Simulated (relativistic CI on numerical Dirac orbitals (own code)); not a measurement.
## Energy levels of Np⁶⁺

These numbers are calculated, not measured: Dirac-Coulomb-Breit CI, KLI orbitals optimised for each configuration, model QED, unscaled Slater integrals (own radial code, finite nucleus).

Configuration list (outside the closed core [Xe] 4f14 5d10): 5f6s²6p⁶, 5f²6s²6p⁵, 6s²6p⁶6d, 5f6s²6p⁵6d, 6s²6p⁶7s, 6s²6p⁶5g, 6s²6p⁶7p, 5f6s²6p⁵6f, 5f6s6p⁶6d, 5f6s²6p⁵7s, 6s²6p⁶7d, 6s²6p⁶6f, 6s²6p⁶8s, 5f6s²6p⁵6g, 5f²6s6p⁶, 5f6s²6p⁵7p, 6s²6p⁶8p, 6s²6p⁶7f, 5f6s6p⁶6f, 6s6p⁶6d², 6s²6p⁶9s, 6s²6p⁶6g, 5f6s²6p⁵7d, 5f³6p⁶, 5f⁴6p⁵, 5f³6p⁵6d. Double excitations out of closed p, d and f shells are left out; levels of such configurations are missing from the list, as are those of other unlisted configurations, and high levels can miss mixing partners.

The lowest level is 5f6s²6p⁶ ²F°5/2, with 98 % of that term; Hund's rules for 5f6s²6p⁶ give ²F° with J = 5/2, in agreement.

```
No.  Configuration  Term     J  E (cm⁻¹)   %  Next component (%)  Landé g
  1       5f6s²6p⁶   ²F°   5/2       0.0  98     1 5f²6s²6p⁵ ²F°    0.856
  2       5f6s²6p⁶   ²F°   7/2    8813.5  98     1 5f²6s²6p⁵ ²F°    1.142
  3      5f²6s²6p⁵   ⁴G°   5/2   77992.6  90               7 ²F°    0.604
  4      5f²6s²6p⁵   ⁴G°   7/2   83171.6  76              12 ⁴H°    0.956
  5      5f²6s²6p⁵   ⁴G°   9/2   89630.0  69              20 ⁴H°    1.128
  6      5f²6s²6p⁵   ²I°  11/2   90475.2  43              42 ⁴I°    0.967
  7      5f²6s²6p⁵   ⁴D°   3/2   91770.7  52              29 ⁴F°    0.946
  8      5f²6s²6p⁵   ⁴F°   5/2   93080.6  45              31 ⁴D°    1.105
  9      5f²6s²6p⁵   ⁴I°  13/2   94425.7  75              21 ²I°    1.106
 10      5f²6s²6p⁵   ⁴D°   1/2   94478.0  92               6 ²P°    0.065
 11      5f²6s²6p⁵   ²H°   9/2   94742.2  31              21 ²G°    0.967
 12      5f²6s²6p⁵   ⁴D°   7/2   94859.9  29              23 ⁴F°    1.163
 13      5f²6s²6p⁵   ⁴G°  11/2   96059.9  67              17 ⁴H°    1.217
 14      5f²6s²6p⁵   ²F°   5/2   97897.1  43              27 ⁴D°    1.076
 15      5f²6s²6p⁵   ⁴I°  15/2   98142.1  97               3 ²K°    1.196
 16      5f²6s²6p⁵   ⁴F°   7/2   99299.8  34              29 ⁴G°    1.100
 17      5f²6s²6p⁵   ⁴F°   9/2  102462.7  41              27 ²H°    1.118
 18      5f²6s²6p⁵   ²G°   7/2  104357.8  38              23 ⁴H°    0.952
 19      5f²6s²6p⁵   ⁴H°  11/2  104762.7  33              32 ²I°    1.063
 20      5f²6s²6p⁵   ²D°   3/2  105758.2  39              32 ⁴D°    0.889
 21      5f²6s²6p⁵   ²H°  11/2  106307.5  74              11 ⁴G°    1.097
 22      5f²6s²6p⁵   ⁴G°   9/2  107473.8  41              33 ²G°    1.107
 23      5f²6s²6p⁵   ²G°   7/2  107681.4  60              13 ²F°    0.947
 24      5f²6s²6p⁵   ⁴P°   5/2  108758.0  49              30 ²F°    1.284
 25      5f²6s²6p⁵   ²G°   9/2  111303.3  49              19 ⁴F°    1.123
 26      5f²6s²6p⁵   ⁴H°  13/2  111534.1  65              33 ²I°    1.176
 27      5f²6s²6p⁵   ²P°   3/2  113152.6  34              31 ⁴P°    1.322
 28      5f²6s²6p⁵   ⁴G°  11/2  114632.5  58              32 ²H°    1.187
 29      5f²6s²6p⁵   ²F°   5/2  114678.2  51              16 ⁴G°    0.922
 30      5f²6s²6p⁵   ²K°  15/2  115315.5  97               3 ⁴I°    1.070
```

Energies count from the lowest computed level; ° marks odd parity.

The mean weight of the leading LS term, summed over parents, in these 30 levels is 59 %, and that of the leading jj configuration (from the same eigenvectors) 76 %, so jj coupling describes them better and the LS labels are nominal.

At this charge configurations can still be misplaced by up to about 7 % of their energy. Levels and lines within the n = 5 or 6 shells can be off by up to 10 % or somewhat more, and those that change n by about 2 %, since core polarisation is missing. Levels that differ in their count of f electrons can be misplaced by several ten thousand cm⁻¹, since the correlation energy of f electrons is missing or only estimated; rates across such gaps can be off by orders of magnitude.

LS names give the leading component of a level, which can be under half, so a name can repeat, a term be missing and a line seem to break the LS rules.

The run behind this took 5.9 s (wall time) on one thread of Intel Xeon 6975P-C (Granite Rapids). The host was shared, so the time is rough.
